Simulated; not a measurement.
Consider the ligand exchange at the Al–O bond: `[AlH2][O][SiH2][AlH2]` + `N[Si]1(Cl)CO1` → `[AlH2][NH][Si]1(Cl)CO1` + `O[SiH2][AlH2]`.

Gas-phase electronic energies from the program, PBE0-D4/def2-TZVP geometries. CCSD(T)/CBS is the MP2 limit (def2-TZVPP, def2-QZVPP) plus CCSD(T) − MP2 in def2-TZVPP, frozen cores. DFT in def2-TZVPP. B3LYP here is the variant with VWN-RPA as its local correlation; programs differ in this. Each species was taken in one conformer, which may not be the lowest.

```
    level  ΔE (kJ/mol)
r2SCAN-D4         56.2
  PBE0-D4         52.6
   r2SCAN         56.6
    B3LYP         61.6
```

Q: What does CCSD(T)/CBS give? (Best estimate.)

A: The calculation gave: +54.2 kJ/mol. The listed levels differ from it by 2.0, -1.6, 2.4, 7.4 kJ/mol.

Largest T1 diagnostic among the species: 0.013.

In def2-TZVPP, CCSD(T) changes the Hartree–Fock value by −16.1 kJ/mol (the triples alone add −3.0 kJ/mol) and MP2 changes it by −15.9 kJ/mol.

CCSD(T)/CBS has its own doubt, a few kJ/mol and more with outer-core shells, so smaller differences from it don't rank the levels.

Wall-clock times of runs on species here (8 to 11 atoms): PBE0-D4/def2-TZVPP single point (4 runs), 2.1 to 4.2 s each; CCSD(T)/def2-TZVPP single point (4 runs), 46 s to 6.9 min each. They ran on 2 to 4 threads of Arm Neoverse N1 or Arm Neoverse V2. The hosts were shared with other jobs. The program was a development build.
